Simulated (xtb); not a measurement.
CH3ClGa, charge +2, doublet, geometry from GFN2-xTB of the parent state (such geometries of metal compounds can be far from the true shape) (a state made from the parent by changing its charge; the spin is typed, not shown lowest).

The xtb input:
```
$ xtb mol.xyz --gfn 2 --chrg 2 --uhf 1 --json

# file mol.xyz
6

Ga     0.50176795     0.31351713     0.10944034
C     -0.42148577     1.58617638    -1.41951157
H     -1.34994940     1.96354136    -0.99462624
H     -0.63299857     0.93812317    -2.26812967
H      0.23050747     2.40482668    -1.71042882
Cl    -0.66314421    -1.44368120     0.59397669
```

What is the computed total energy (GFN2-xTB (xtb))?

-8.226120 Ha

Estimate the partial charges in atom order that GFN2-xTB returns for this input.

Ga1 0.75, C2 -0.08, H3 0.27, H4 0.27, H5 0.30, Cl6 0.50
